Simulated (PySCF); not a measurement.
Geometry:
```tsv
atom	x (Å)	y (Å)	z (Å)
C1	-1.555	-0.834	0.509
C2	-1.718	0.662	0.288
C3	-0.559	1.303	-0.477
Al4	1.254	1.203	0.330
As5	2.058	-1.199	-0.420
H6	-2.435	-1.277	1.000
H7	-1.410	-1.367	-0.447
H8	-0.684	-1.051	1.151
H9	-1.829	1.153	1.271
H10	-2.673	0.839	-0.240
H11	-0.516	0.898	-1.506
H12	-0.759	2.383	-0.619
H13	1.422	0.964	1.908
H14	2.451	1.939	-0.449
H15	1.932	-1.576	-1.879
H16	3.519	-1.551	-0.263
H17	1.487	-2.476	0.152
```

Geometry: PBE0-D3(BJ)/def2-SVP; GIAO shifts from PySCF 2.14, gas phase, non-relativistic, averaged over equivalent atoms.

At WP04/pcSseg-1 (176 basis functions, 20 s wall time on 1 thread of an Arm Neoverse V2, shared host):
```tsv
atoms	δ (ppm)
C2	25.1
C1	21.7
C3	11.4
Al4	63.1
As5	125.2
H13/H14	3.34
H15/H16/H17	3.17
H9/H10	1.49
H6/H7/H8	0.83
H11/H12	0.11
```

Referencing at the same level of theory: ¹³C (172.44 ppm), ¹H (31.56 ppm) vs TMS; ²⁷Al (483.51 ppm) vs AlH4-; ⁷⁵As (1754.71 ppm) against AsH3.

Problem. Predict the values at PBE0/pcSseg-1 on the same geometry.

Solution. 
| atoms | δ at PBE0/pcSseg-1 | change |
| --- | --- | --- |
| C2 | 22.7 | -2.4 |
| C1 | 21.1 | -0.6 |
| C3 | 10.9 | -0.5 |
| Al4 | 70.4 | +7.3 |
| As5 | 144.8 | +19.6 |
| H13/H14 | 4.24 | +0.90 |
| H15/H16/H17 | 3.57 | +0.40 |
| H9/H10 | 1.62 | +0.13 |
| H6/H7/H8 | 0.88 | +0.05 |
| H11/H12 | 0.26 | +0.15 |

Chemical shifts δ = σref − σ; ¹³C (σ = 184.41 ppm), ¹H (σ = 31.27 ppm) against TMS; ²⁷Al (σ = 489.28 ppm) against AlH4-; ⁷⁵As (σ = 1910.42 ppm) vs AsH3, all at this level.

The largest change is at As5 (arsenic bonded to Al, 3 H). Cost: 176 basis functions, 29 s wall time on 1 thread of an Arm Neoverse V2, shared host. The order of the carbon signals is the same at both levels.

Relativistic effects, spin–orbit coupling among them, are left out; they matter for As and for the light atoms bonded to it.
